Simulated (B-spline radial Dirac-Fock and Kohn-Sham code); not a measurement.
## Scattering functions of Pu³⁺

System: the Pu³⁺ ion, 1s2 2s2 2p6 3s2 3p6 3d10 4s2 4p6 4d10 4f14 5s2 5p6 5d10 5f5 6s2 6p6.

The run's input, task.json:

```json
{"items": [{
  "Z": 94,
  "q": 3,
  "cfg": [[1, 0, 2], [2, 0, 2], [2, 1, 6], [3, 0, 2], [3, 1, 6], [3, 2, 10], [4, 0, 2], [4, 1, 6], [4, 2, 10], [4, 3, 14], [5, 0, 2], [5, 1, 6], [5, 2, 10], [5, 3, 5], [6, 0, 2], [6, 1, 6]],
  "A": 244,
  "rrms": 5.8948,
  "do": ["scatter"],
  "s": [0.0, 0.08, 0.1, 0.12, 0.15, 0.18, 0.23, 0.28, 0.34, 0.41, 0.51, 0.62, 0.76, 0.93, 1.14, 1.4, 1.71, 2.1, 2.57, 3.15, 3.85, 4.72, 5.78],
  "pz": [0, 0.1, 0.15, 0.21, 0.31, 0.46, 0.67, 0.98, 1.4, 2.1, 3.1, 4.5, 6.5, 9.6, 14.0, 20.0, 30.0, 44.0, 64.0, 94.0, 140.0],
  "hv_scatter": [1000, 2000, 8047.8, 10000, 20000, 200000, 500000, 1000000]
}]}
```

Run with: `python xray_run.py task.json out`

Method: Dirac-Fock densities. Computed with a radial finite-basis atomic code. f₀ is the Fourier transform of the spherical electron density, S the Waller-Hartree incoherent function, and s = sin θ/λ.

```tsv
s (Å⁻¹)	f₀	S	tabulated f₀
0	91.000	0.000	91.002
0.08	88.690	2.367	88.672
0.1	87.476	3.492	87.451
0.12	86.069	4.708	86.039
0.15	83.678	6.593	83.646
0.18	81.064	8.456	81.034
0.23	76.512	11.409	76.496
0.28	72.052	14.197	72.049
0.34	67.121	17.362	67.129
0.41	62.071	20.741	62.087
0.51	55.987	24.982	56.005
0.62	50.384	29.172	50.379
0.76	44.414	34.070	44.387
0.93	38.530	39.375	38.532
1.14	32.785	44.906	32.799
1.4	27.131	50.185	27.107
1.71	21.871	55.080	21.885
2.1	17.375	60.281	17.461
2.57	14.334	65.627	14.324
3.15	12.054	70.785	11.928
3.85	9.670	75.076	9.688
4.72	7.233	78.636	7.410
5.78	5.519	81.634	5.457
```

Tabulated f₀: the analytical fit of Waasmaier and Kirfel, Acta Cryst. A51, 416 (1995). These are calculations too.

f₀ starts at the number of electrons, 91, and has fallen to half at s ≈ 0.73 Å⁻¹. The sum of ⟨r²⟩ over the electrons is 51.19 bohr².
